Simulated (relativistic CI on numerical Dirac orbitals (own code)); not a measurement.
**Line list: Electric-dipole lines, Og⁴⁵⁺**

Computed by Dirac-Coulomb-Breit CI, separate exchange-only KLI orbitals for each configuration, QED by a radiative potential, unscaled Slater integrals (own radial code, finite nucleus).

Configurations in the expansion (outside the closed core [Kr] 4d10 4f14): 5s2.5p6.5d5, 5s2.5p6.5d4.5f, 5s2.5p5.5d6, 5s2.5p6.5d4.5g, 5s2.5p6.5d4.6s, 5s2.5p5.5d5.5f, 5s.5p6.5d6, 5s2.5p6.5d3.5f.6s, 5s2.5p6.5d4.6p, 5s2.5p5.5d5.5g, 5s.5p6.5d5.5f, 5s2.5p6.5d3.6s.6p, 5s2.5p6.5d4.7s, 5s2.5p6.5d3.6s2, 5s2.5p6.5d2.5f.6s2, 5s2.5p6.5d2.5g.6s2, 5s2.5p5.5d3.5f.6s2, 5p6.5d7, 5p5.5d8, 5p5.5d7.5f. Double excitations out of closed p, d and f shells are left out; levels of such configurations are missing from the list, as are those of other unlisted configurations, and high levels can miss mixing partners. These lack a partner that the ground configuration has and come out too high: 5s2.5p5.5d5.5g.

| λ vac (Å) | Lower | Upper | A (s⁻¹) | log gf | S velocity/length |
| --- | --- | --- | --- | --- | --- |
| 38.260 | 5s2.5p6.5d5 2H_11/2 [4] | 5s2.5p6.5d4.5f 2I°_11/2 [302] | 1.86e+12 | 0.69 | 0.84 |
| 38.340 | 5s2.5p6.5d5 2D_5/2 [1] | 5s2.5p6.5d4.5f 2D°_5/2 [132] | 9.89e+12 | 1.12 | 0.81 |
| 38.364 | 5s2.5p6.5d5 2F_7/2 [8] | 5s2.5p6.5d4.5f 2G°_9/2 [320] | 4.70e+12 | 1.02 | 0.85 |
| 38.442 | 5s2.5p6.5d5 2D_5/2 [1] | 5s2.5p6.5d4.5f 2D°_3/2 [130] | 4.35e+12 | 0.59 | 0.79 |
| 38.456 | 5s2.5p6.5d5 2D_5/2 [1] | 5s2.5p6.5d4.5f 2G°_7/2 [129] | 2.52e+12 | 0.65 | 0.83 |
| 38.490 | 5s2.5p6.5d5 2D_5/2 [1] | 5s2.5p6.5d4.5f 2P°_3/2 [128] | 3.70e+12 | 0.52 | 0.82 |
| 38.492 | 5s2.5p6.5d5 2G_9/2 [6] | 5s2.5p6.5d4.5f 2I°_11/2 [302] | 5.27e+12 | 1.15 | 0.85 |
| 38.506 | 5s2.5p6.5d5 2D_5/2 [1] | 5s2.5p6.5d4.5f 2F°_7/2 [127] | 6.49e+12 | 1.06 | 0.83 |
| 38.519 | 5s2.5p6.5d5 2H_11/2 [4] | 5s2.5p6.5d4.5f 2I°_13/2 [289] | 8.87e+12 | 1.44 | 0.87 |
| 38.529 | 5s2.5p6.5d5 4G_7/2 [3] | 5s2.5p6.5d4.5f 4F°_7/2 [286] | 4.33e+12 | 0.89 | 0.82 |
| 38.546 | 5s2.5p6.5d5 6S_5/2 [2] | 5s2.5p6.5d4.5f 2D°_3/2 [264] | 4.80e+12 | 0.63 | 0.81 |
| 38.638 | 5s2.5p6.5d5 4G_7/2 [3] | 5s2.5p6.5d4.5f 4D°_5/2 [281] | 3.53e+12 | 0.68 | 0.80 |
| 38.673 | 5s2.5p6.5d5 2H_11/2 [4] | 5s2.5p6.5d4.5f 4H°_11/2 [283] | 1.93e+12 | 0.72 | 0.81 |
| 38.734 | 5s2.5p6.5d5 2D_3/2 [10] | 5s2.5p6.5d4.5f 2F°_5/2 [331] | 5.13e+12 | 0.84 | 0.81 |
| 38.740 | 5s2.5p6.5d5 6S_5/2 [2] | 5s2.5p6.5d4.5f 2F°_5/2 [257] | 3.74e+12 | 0.70 | 0.81 |
| 38.842 | 5s2.5p6.5d5 2F_7/2 [8] | 5s2.5p6.5d4.5f 2G°_9/2 [303] | 2.81e+12 | 0.80 | 0.84 |
| 38.845 | 5s2.5p6.5d5 2G_9/2 [6] | 5s2.5p6.5d4.5f 2H°_11/2 [288] | 1.99e+12 | 0.73 | 0.84 |
| 39.130 | 5s2.5p6.5d5 2H_11/2 [4] | 5s2.5p6.5d4.5f 4G°_11/2 [265] | 5.01e+12 | 1.14 | 0.80 |
| 39.132 | 5s2.5p6.5d5 4G_7/2 [3] | 5s2.5p6.5d4.5f 4F°_9/2 [261] | 4.01e+12 | 0.96 | 0.83 |
| 39.227 | 5s2.5p6.5d5 2H_11/2 [4] | 5s2.5p6.5d4.5f 4F°_9/2 [261] | 1.98e+12 | 0.66 | 0.79 |

Terms are leading LS components. Brackets give the number of a level in order of energy, since labels repeat. The list gives strong lines, with weight on those to low levels, among the lowest 400 of 10458 levels, so that lines to higher ones, which can be the strongest, are missing. Levels whose partners in the same complex of configurations lie outside the list can be far off, and so can their lines. Rates are taken at the computed energies, electric ones in the length gauge. A velocity-to-length ratio far from 1 marks an uncertain rate.

At this charge energies of transitions that change n are usually good to better than 1 %, and those within a shell (Δn = 0) to a few per cent.

LS names give the leading component of a level, which can be under half, so a name can repeat, a term be missing and a line seem to break the LS rules.

Cost: the calculation behind this needed 11 s of wall time on one thread of AMD EPYC 9R14 (Zen 4). The host was shared with other jobs, which can slow a run.
